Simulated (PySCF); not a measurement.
Species: 2-isopropyliminopropane, C6H13N.
Structure used (PBE0-D3(BJ)/def2-SVP), in Å, numbered top down from 1:
```
atom  x, y, z in Å
C1     2.2925    1.1111    0.6927
C2     1.2131    0.1961    0.1917
C3     1.6816   -1.0762   -0.4841
N4     0.0020    0.5418    0.3636
C5    -1.0947   -0.2812   -0.0952
C6    -1.7543    0.4132   -1.2820
C7    -2.0724   -0.4655    1.0589
H8     2.9440    1.4353   -0.1362
H9     1.8440    1.9907    1.1707
H10    2.9395    0.5884    1.4173
H11    1.3591   -1.9667    0.0787
H12    1.2684   -1.1672   -1.5004
H13    2.7769   -1.1056   -0.5590
H14   -0.7659   -1.2863   -0.4271
H15   -2.6291   -0.1546   -1.6346
H16   -1.0488    0.5165   -2.1207
H17   -2.0829    1.4233   -0.9925
H18   -2.4369    0.5138    1.4051
H19   -1.5828   -0.9619    1.9103
H20   -2.9350   -1.0770    0.7520
```

Computed with PySCF at CAM-B3LYP/def2-SVPD, non-relativistic, on one gas-phase PBE0-D3(BJ)/def2-SVP geometry that isn't relaxed in the solvent. The solvent is an IEF-PCM continuum (Bondi radii, 1.10 Å for H, scaled by 1.2). Specific hydrogen bonds and non-electrostatic terms are outside this model.

Gas phase at CAM-B3LYP/def2-SVPD: HOMO -8.26 eV, LUMO 1.21 eV, dipole 1.96 D.

Task: What does the continuum do to the energy, the frontier levels and the dipole at CAM-B3LYP/def2-SVPD in chloroform?

Result: 
```tsv
solvent	ε	E(solvent) − E(gas) (kcal/mol)	polarisation term (kcal/mol)	distortion of the solute (kcal/mol)	HOMO (eV)	LUMO (eV)	dipole (D)
chloroform	4.711	-2.94	-3.42	0.48	-8.36	1.34	2.62
```

The polarisation term is half the interaction of the solute with the surface charges that it induces; the rest is the cost of distorting the solute's density. The sum is the electrostatic part of solvation alone. The atom shares or the degeneracy of the LUMO differ from the gas phase in chloroform, so that column needn't follow one orbital.

Task: Which radius a makes the point-dipole formula ΔE = −[(ε − 1)/(2ε + 1)]·μ²/a³ give the value in chloroform, with the gas-phase dipole?

Result: μ = 0.773 au and |ΔE| = 0.00468 Eh give a = 1.89 Å; the farthest nucleus lies 3.33 Å from the centroid of the nuclei, so such a sphere wouldn't even hold the nuclei. The formula assumes a rigid point dipole at the centre of a sphere.

Task: Give the dipole vector in the frame of the coordinates (D, pointing from negative to positive charge), gas and chloroform.

Result: Gas (1.13, -1.42, -0.76), solvent (1.47, -1.92, -1.03). Its length changes by +33 % and its direction by 1°.

Task: How does the static polarisability (CAM-B3LYP/def2-SVPD, frozen core, with the continuum's full static response) change?

Result: 
| medium | isotropic (au) | principal values (au) | ⟨r²⟩ of the electrons (bohr²) |
| --- | --- | --- | --- |
| gas | 84.2 | 72.6, 77.5, 102.6 | 1001.2 |
| chloroform | 103.5 | 89.4, 97.3, 123.7 | 1000.3 |

The isotropic value in chloroform is 1.23 times the gas-phase one; no cavity-field correction is applied. ⟨r²⟩ is taken about the centre of nuclear charge.

Run times: of two timed runs behind this (TDDFT CAM-B3LYP/def2-SVPD; inputs of 20 atoms), the shorter took 52 s of wall time and the longer 62 s, on one thread of Arm Neoverse V1. The hosts were shared with other jobs.
